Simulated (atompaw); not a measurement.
**americium PAW (atompaw): all-electron and pseudo phase curves**

| Quantity | Value |
| --- | --- |
| Element | americium |
| Generator | atompaw 4.2.0.5 |
| Type | PAW |
| Functional | LDA (PW92) |
| Relativity | scalar-relativistic |
| Frozen core | [Xe] 4f14 5d10 |
| Valence charge | 17 |
| Reference configuration | 5f7 6s2 6p6 6d0 7s2 7p0 |
| Partial waves | 6s (bound): rc 2.55 bohr; 7s (bound): rc 3.00 bohr; 6p (bound): rc 2.30 bohr; 7p (bound, empty): rc 3.00 bohr; 6d (bound, empty): rc 3.00 bohr; 6d channel at 0.4 Ry: rc 3.00 bohr; 5f (bound): rc 3.00 bohr; 5f channel at 4.15 Ry: rc 3.00 bohr |
| Local potential | troulliermartins scheme with l = 4 at 0.5 Ry, radius 2.15 bohr |
| Core correction | smooth core density matched at 1.75 bohr |
| Augmentation charge | sinc compensation charge, radius 2.35 bohr; PAW radius 3.00 bohr; waves and projectors: custom polynom gramschmidtortho |

The phase is arctan(r·u′/u) with u = r·R(r), unwrapped; energies in Ry, scanned from -6 to 5 Ry. A pole is an energy at which the radial function vanishes at the test radius. The pseudo phase is shifted by a multiple of π to meet the all-electron one at the reference energy, and phase errors are pseudo minus all-electron; the curves can meet again beyond the range given. Levels narrower than the energy grid can be missing from the lists of poles.

| channel | radius (bohr) | reference energy (Ry) | poles, all-electron | poles, pseudo | unbroken range about the reference energy with phases within 0.05 rad | phase error 1 Ry above the reference energy (rad) |
| --- | --- | --- | --- | --- | --- | --- |
| s | 3.01 | -0.30 | -3.71, 2.29 | -3.71, 0.50, 2.47 | below 0.2 | -3.011 |
| p | 3.01 | -0.07 | -1.49, 4.12 | -1.49, 1.86 | below 0.7 | -0.142 |
| d | 3.01 | -0.10 | 0.94 | 0.94 | below 3.0 | -0.000 |
| f | 3.01 | -0.20 | -0.11, 3.94 | -0.10, 3.94 | -0.2 to 0.4 | +0.085 |

Phases in the d channel:

```tsv
E (Ry)	all-electron	pseudo
-6.00	1.432	1.432
-5.76	1.429	1.429
-5.52	1.426	1.426
-5.28	1.422	1.422
-5.04	1.419	1.419
-4.80	1.415	1.415
-4.56	1.410	1.410
-4.32	1.405	1.405
-4.08	1.400	1.400
-3.84	1.394	1.394
-3.60	1.388	1.388
-3.36	1.381	1.381
-3.12	1.373	1.373
-2.88	1.363	1.363
-2.64	1.353	1.353
-2.40	1.340	1.340
-2.16	1.325	1.325
-1.92	1.306	1.306
-1.68	1.282	1.282
-1.44	1.251	1.251
-1.20	1.207	1.207
-0.96	1.141	1.141
-0.72	1.028	1.028
-0.48	0.795	0.795
-0.24	0.200	0.200
0.00	-0.747	-0.747
0.24	-1.214	-1.214
0.48	-1.407	-1.407
0.72	-1.510	-1.510
0.96	-1.577	-1.577
1.20	-1.627	-1.627
1.44	-1.670	-1.671
1.68	-1.711	-1.712
1.92	-1.754	-1.756
2.16	-1.804	-1.807
2.40	-1.868	-1.872
2.64	-1.957	-1.967
2.88	-2.098	-2.125
3.12	-2.355	-2.431
3.36	-2.865	-3.058
3.60	-3.571	-3.781
3.84	-4.036	-4.171
4.08	-4.268	-4.360
4.32	-4.396	-4.468
4.56	-4.476	-4.538
4.80	-4.530	-4.588
```

Cost: the atompaw run behind this took 10 s (wall time) on one thread (processor not recorded).
